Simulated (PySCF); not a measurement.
Stepwise substitution at one centre (B N(CH3)2-H). Gas-phase values, no solvent. One relaxed conformer stands for each flexible species; it need not be the lowest. Strings in code marks are SMILES.

Calculation: PySCF with PBE-D3(BJ)/def2-TZVP // PBE0-D4/def2-SVP. All candidates: neutral, multiplicity 1. Excitations are Tamm–Dancoff values on a coarser integration grid. The basis has no diffuse functions, so Rydberg states are missing or too high.

```
Property               Value
-------------------  -------
S1 excitation (TDA)  4.92 eV
LUMO                 0.25 eV
T1 excitation (TDA)  4.66 eV
```

**Question.** Identify which member has these values.
A. `BN(C)C` (H–B–N–C torsion 0°)
B. `CN(C)B(N(C)C)N(C)C`
C. `CN(C)BN(C)C` (C–N–B–N torsion -16°, N–B–N–C torsion -16°)

**Answer.** C, `CN(C)BN(C)C` (C–N–B–N torsion -16°, N–B–N–C torsion -16°). The others give `BN(C)C` (H–B–N–C torsion 0°): 6.51 eV, -0.79 eV, 4.74 eV; `CN(C)B(N(C)C)N(C)C`: 4.65 eV, 0.04 eV, 4.60 eV
